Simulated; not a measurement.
`BNC=C` + `BNCO` → `BNCOC=C` + `BN`  (substitution at a C–N bond)

Gas-phase electronic energies from the program, PBE0-D4/def2-TZVP geometries. CCSD(T)/CBS is the MP2 limit (def2-TZVPP, def2-QZVPP) plus CCSD(T) − MP2 in def2-TZVPP, frozen cores. This one scheme is used for every species. DFT in def2-TZVPP. B3LYP here is the variant with VWN-RPA as its local correlation; programs differ in this. One conformer a species, not always the lowest.

`BNC=C`:

```xyz
10

B     1.183    1.375    0.434
N     0.042    0.578    0.350
C    -0.082   -0.613   -0.357
C    -1.183   -1.355   -0.421
H     2.167    1.027   -0.148
H     1.135    2.376    1.084
H    -0.799    0.857    0.836
H     0.826   -0.903   -0.874
H    -2.096   -1.073    0.092
H    -1.192   -2.270   -0.996
```

`BNCO`:

Z-matrix (Å, degrees):
```
C
N 1 1.438
O 1 1.402 2 112.7
H 1 1.095 2 107.2 3 -123.9
H 1 1.093 2 110.7 3 117.5
B 2 1.387 1 126.3 3 115.7
H 2 1.010 1 113.3 3 -62.8
H 3 0.962 1 107.9 2 -61.5
H 6 1.198 2 118.5 1 0.6
H 6 1.196 2 119.2 1 -179.3
```

`BNCOC=C`:

Z-matrix (Å, degrees):
```
C
N 1 1.422
O 1 1.416 2 108.7
H 1 1.098 2 111.5 3 -119.5
H 1 1.094 2 109.0 3 120.0
B 2 1.388 1 125.9 3 -109.7
H 2 1.009 1 113.8 3 68.1
C 3 1.346 1 116.3 2 -177.7
H 6 1.195 2 118.8 1 179.3
H 6 1.197 2 118.6 1 -1.4
C 8 1.330 3 128.1 1 -2.0
H 8 1.085 3 110.1 1 178.1
H 11 1.081 8 118.5 3 -180.0
H 11 1.081 8 123.9 3 -0.4
```

`BN`:

Z-matrix (Å, degrees):
```
B
N 1 1.385
H 1 1.197 2 119.0
H 1 1.197 2 119.0 3 -180.0
H 2 1.006 1 123.2 3 -0.0
H 2 1.006 1 123.2 3 180.0
```

(1) Is it downhill or uphill in electronic energy at CCSD(T)/CBS, and by how much? (An estimate is asked.)

(2) What do these levels give: r2SCAN-D4, B3LYP-D4, ωB97X-V, ωB97M-V, B2PLYP, PBE, r2SCAN, B3LYP, HF/def2-TZVPP, CCSD/def2-TZVPP, SCS-MP2/def2-QZVPP, HF/CBS(def2)? (Estimate.)

Largest T1 diagnostic among the species: 0.013.

Answers

(1) The program gave: Uphill: ΔE = +3.9 kcal/mol.

(2) Computed: r2SCAN-D4 3.0, B3LYP-D4 3.4, ωB97X-V 2.7, ωB97M-V 2.8, B2PLYP 3.5, PBE 3.9, r2SCAN 3.2, B3LYP 3.8, HF/def2-TZVPP 3.8, CCSD/def2-TZVPP 3.7, SCS-MP2/def2-QZVPP 3.9, HF/CBS(def2) 3.8 kcal/mol.

Wall-clock times of runs on species here (6 to 14 atoms): PBE0-D4/def2-TZVPP single point (4 runs), 0.65 to 2.9 s each; r2SCAN-D4/def2-TZVPP single point (4 runs), 1.1 to 4.8 s each; wB97X-V/def2-TZVPP single point (4 runs), 1.8 to 8.5 s each; PBE0-D4/def2-TZVP relaxation (4 runs), 3.3 to 27 s each; MP2/def2-QZVPP single point (3 runs), 9 to 30 s each; PBE0-D4/def2-TZVP vibrational analysis (3 runs), 9 s to 1.9 min each. They ran on 2 to 4 threads of various AMD EPYC, Arm Neoverse and Intel Xeon processors (where recorded). Some hosts were shared with other jobs. The program was a development build.
